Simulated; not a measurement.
Values are calculated unless marked as measured or tabulated.
All-electron atom: the neptunium ion Np+ in [Rn] 5f5 7s1 (not the ground configuration). Level of theory: Dirac Kohn-Sham, PBEsol, spin-unpolarised, spherical densities, finite nucleus; open shells are shared between the two j in proportion to 2j + 1; Fermi nuclear charge, rms radius 5.7436 fm (a radial shooting solver on a logarithmic mesh with Libxc functionals).

Spin-orbit splittings of the eigenvalues, e(l+1/2) - e(l-1/2), with zeta = 2 splitting/(2l+1) and mean radii in bohr:

| shell | occ. | splitting (eV) | zeta (eV) | <r> j=l-1/2 | <r> j=l+1/2 |
|---|---|---|---|---|---|
| 2p | 6 | 4037 | 2691 | 0.04495 | 0.05531 |
| 3p | 6 | 932.6 | 621.7 | 0.1359 | 0.1546 |
| 3d | 10 | 188.2 | 75.29 | 0.1332 | 0.1387 |
| 4p | 6 | 244.6 | 163.0 | 0.3126 | 0.3494 |
| 4d | 10 | 44.85 | 17.94 | 0.3457 | 0.3567 |
| 4f | 14 | 11.80 | 3.371 | 0.3449 | 0.3503 |
| 5p | 6 | 58.71 | 39.14 | 0.6792 | 0.7588 |
| 5d | 10 | 8.704 | 3.482 | 0.8486 | 0.8771 |
| 5f | 5 | 0.8866 | 0.2533 | 1.466 | 1.529 |
| 6p | 6 | 9.201 | 6.134 | 1.631 | 1.884 |

Run time: the calculation behind this took 0.23 s of wall time on one thread (processor not recorded).
